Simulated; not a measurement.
Species: CHO, charge 0, multiplicity 2. SMILES: [O+]=[CH-]
Geometry: optimised at B3LYP-D3(BJ)/def2-TZVP.

Parts of the frozen-core correlation energy in cc-pVDZ (hartree). Frozen orbitals: 2; correlated occupied orbitals by spin: 6 and 5; virtual: 25 and 26.

| term | value |
|---|---|
| reference (HF) | -113.25918 |
| MP2 opposite-spin | -0.21660 |
| MP2 same-spin | -0.07797 |
| CCSD correlation | -0.30614 |
| (T) | -0.01032 |
| CCSDT minus CCSD(T) | -0.00068 |
| CCSDT(Q) minus CCSD(T) | -0.00178 |
| T1 diagnostic | 0.023 |
| largest doubles amplitude | 0.098 |
| <S^2> of the reference | 0.763 |
